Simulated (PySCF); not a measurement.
Someone meant to run B3LYP/def2-SVPD, TDA (PySCF) on H3N, charge +1, doublet, geometry from GFN2-xTB (a state made from the parent by changing its charge; the spin is typed, not shown lowest).

Here is a job for PySCF.
```python
from pyscf import gto, scf, dft, tdscf

mol = gto.M(
    atom='''
N     0.00000000   -0.00000000    0.00000000
H     0.01502573    1.02772160   -0.01944823
H     0.88265094   -0.52673581    0.01709961
H    -0.89767667   -0.50098579    0.00234863
''',
    basis='def2-svpd',
    charge=1,
    spin=1,
    verbose=4,
)

mf = dft.UKS(mol)
mf.xc = 'b3lyp'
mf.max_cycle = 2
mf.kernel()
td = mf.TDA()
td.nstates = 5
td.kernel()
td.analyze()
```

Output, abridged:

```
WARN: Ground state SCF is not converged

Excitation energies (eV)
[ 6.37514325  6.37516179 12.1413023  14.08497996 14.08498068]

** Excitation energies and oscillator strengths **
Excited State   1:      6.37514 eV    194.48 nm  f=0.0000
       3b ->    5b      0.96709
       4b ->    5b      0.24479
Excited State   2:      6.37516 eV    194.48 nm  f=0.0000
       3b ->    5b      0.24479
       4b ->    5b     -0.96709
Excited State   3:     12.14130 eV    102.12 nm  f=0.0153
       5a ->    6a      0.97394
       2b ->    5b      0.21176
Excited State   4:     14.08498 eV     88.03 nm  f=0.0000
       5a ->    7a      0.28197
       5a ->    8a      0.95355
Excited State   5:     14.08498 eV     88.03 nm  f=0.0000
       5a ->    7a     -0.95355
       5a ->    8a      0.28197

** Transition electric dipole moments (AU) **
state          X           Y           Z        Dip. S.      Osc.
  1        -0.0000     -0.0000     -0.0000      0.0000      0.0000
  2        -0.0000      0.0000      0.0000      0.0000      0.0000
  3         0.0018     -0.0043     -0.2269      0.0515      0.0153
  4         0.0000     -0.0000      0.0000      0.0000      0.0000
  5         0.0000     -0.0000     -0.0000      0.0000      0.0000

** Transition velocity dipole moments (imaginary part, AU) **
state          X           Y           Z        Dip. S.      Osc.
  1         0.0000     -0.0000      0.0000      0.0000      0.0000
  2        -0.0000      0.0000      0.0000      0.0000      0.0000
  3         0.0012     -0.0028     -0.1475      0.0218      0.0325
  4         0.0000     -0.0000     -0.0000      0.0000      0.0000
  5         0.0000     -0.0000     -0.0000      0.0000      0.0000

** Transition magnetic dipole moments (imaginary part, AU) **
state          X           Y           Z
  1        -0.9769     -0.0193     -0.0075
  2         0.0191     -0.9768      0.0188
  3         0.0000      0.0000     -0.0000
  4         0.1276     -0.0736      0.0024
  5         0.0737      0.1276     -0.0018
```

Q: What went wrong, and how is it mended?

A: The response ran on an unconverged SCF. The run doesn't converge: `WARN: Ground state SCF is not converged`. Mend: converge the SCF first.
```diff
 mf.xc = 'b3lyp'
-mf.max_cycle = 2
 mf.kernel()
```
The mended run converges to -56.14933 Eh.
